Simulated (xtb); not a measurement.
C2H7N2, doublet, from a rough starting geometry; GFN2-xTB (xtb 6.7.1).

Input for xtb:
```
$ xtb mol.xyz --gfn 2 --uhf 1 --opt vtight --json

# file mol.xyz
11

N      2.14763374    -0.25392229    -0.39342657
C      0.88886874    -0.35545025     0.32340831
C     -0.45139212     0.04766570    -0.36355271
N     -1.50258070     0.02495848     0.56384735
H      1.91211813     0.06781724    -1.34809683
H      1.00703519     0.35497717     1.26026167
H      0.80620862    -1.34097175     0.80129509
H     -0.60756419    -0.61785891    -1.21455666
H     -0.24830397     1.07645862    -0.81759307
H     -1.40688073     0.70695017     1.32275411
H     -2.38560189     0.22617197     0.03615028
```

It wrote (shortened):

```
   ID    Z sym.   atoms
    1    7 N      1, 4
    2    6 C      2, 3
    3    1 H      5-11

           -------------------------------------------------
          |                Calculation Setup                |
           -------------------------------------------------

           -------------------------------------------------
          |                 G F N 2 - x T B                 |
           -------------------------------------------------

          ...................................................
          :                      SETUP                      :
          :.................................................:
          :  # basis functions                  23          :
          :  # atomic orbitals                  23          :
          :  # shells                           15          :
          :  # electrons                        25          :
          :  max. iterations                   250          :
          :  Hamiltonian                  GFN2-xTB          :
          :  restarted?                      false          :
          :  GBSA solvation                  false          :
          :  PC potential                    false          :
          :  electronic temp.          300.0000000     K    :
          :  accuracy                    1.0000000          :
          :  -> integral cutoff          0.2500000E+02      :
          :  -> integral neglect         0.1000000E-07      :
          :  -> SCF convergence          0.1000000E-05 Eh   :
          :  -> wf. convergence          0.1000000E-03 e    :
          :  Broyden damping             0.4000000          :
          :  net charge                          0          :
          :  unpaired electrons                  1          :
          ...................................................

 iter      E             dE          RMSdq      gap      omega  full diag
   1    -13.6829413 -0.136829E+02  0.351E+00    9.43       0.0  T
   2    -13.7031150 -0.201737E-01  0.179E+00   10.06       1.0  T
   3    -13.7040413 -0.926351E-03  0.693E-01   10.12       1.0  T
   4    -13.7042515 -0.210214E-03  0.177E-01   10.16       1.0  T
   5    -13.7044114 -0.159858E-03  0.587E-02   10.12       1.0  T
   6    -13.7044150 -0.355794E-05  0.266E-02   10.15       1.1  T
   7    -13.7044167 -0.176636E-05  0.559E-03   10.14       5.4  T
   8    -13.7044168 -0.785163E-07  0.178E-03   10.14      17.0  T
   9    -13.7044168 -0.299010E-08  0.710E-04   10.14      42.5  T
[...]
 * total energy  :   -13.5798772 Eh     change       -0.3642362E-04 Eh
 * total energy  :   -13.5798970 Eh     change       -0.1981396E-04 Eh
 * total energy  :   -13.5799423 Eh     change       -0.4531111E-04 Eh
 * total energy  :   -13.5799713 Eh     change       -0.2898133E-04 Eh
 * total energy  :   -13.5799901 Eh     change       -0.1882758E-04 Eh
 * total energy  :   -13.5799805 Eh     change        0.9582240E-05 Eh
 * total energy  :   -13.5800183 Eh     change       -0.3779078E-04 Eh
 * total energy  :   -13.5800260 Eh     change       -0.7622364E-05 Eh
 * total energy  :   -13.5800293 Eh     change       -0.3355788E-05 Eh
 * total energy  :   -13.5800300 Eh     change       -0.6417720E-06 Eh
 * total energy  :   -13.5800303 Eh     change       -0.3289713E-06 Eh
 * total energy  :   -13.5800303 Eh     change       -0.3637095E-07 Eh
   *** GEOMETRY OPTIMIZATION CONVERGED AFTER 17 ITERATIONS ***
         :: total energy             -13.580030325071 Eh    ::
[...]
     6   1 H        0.923     0.068     2.104     2.269
     7   1 H        0.922     0.104     1.750     2.069
     8   1 H        0.924     0.038     2.476     2.461
     9   1 H        0.923     0.014     2.833     2.632
    10   1 H        0.860     0.138     1.482     1.907
    11   1 H        0.860     0.141     1.461     1.893

 Mol. C6AA /au·bohr⁶  :        868.107459
 Mol. C8AA /au·bohr⁸  :      17619.930237
 Mol. α(0) /au        :         44.050329

Wiberg/Mayer (AO) data.
largest (>0.10) Wiberg bond orders for each atom

 ---------------------------------------------------------------------------
     #   Z sym  total        # sym  WBO       # sym  WBO       # sym  WBO
 ---------------------------------------------------------------------------
     1   7 N    2.391 --     2 C    1.213     5 H    0.964
     2   6 C    3.991 --     1 N    1.213     3 C    0.978     6 H    0.920
                             7 H    0.861
     3   6 C    3.986 --     4 N    1.028     2 C    0.978     8 H    0.973
                             9 H    0.962
     4   7 N    3.008 --     3 C    1.028    10 H    0.968    11 H    0.966
     5   1 H    0.982 --     1 N    0.964
     6   1 H    0.993 --     2 C    0.920
     7   1 H    0.978 --     2 C    0.861
     8   1 H    0.999 --     3 C    0.973
     9   1 H    1.000 --     3 C    0.962
    10   1 H    0.981 --     4 N    0.968
    11   1 H    0.980 --     4 N    0.966
 ---------------------------------------------------------------------------

Topologies differ in total number of bonds
Writing topology from bond orders to xtbtopo.mol

molecular dipole:
                 x           y           z       tot (Debye)
 q only:       -0.590       0.094       0.119
   full:       -1.028       0.437      -0.120       2.855
molecular quadrupole (traceless):
                xx          xy          yy          xz          yz          zz
 q only:       -3.203      -0.902       0.673       0.521       0.412       2.530
  q+dip:       -6.848      -2.072       2.270       0.941       1.458       4.578
   full:       -6.534      -2.171       2.036       0.606       1.456       4.497

optimized geometry written to: xtbopt.xyz

           -------------------------------------------------
          | TOTAL ENERGY              -13.580030325071 Eh   |
          | GRADIENT NORM               0.000030303554 Eh/α |
          | HOMO-LUMO GAP              10.530254766587 eV   |
           -------------------------------------------------
```
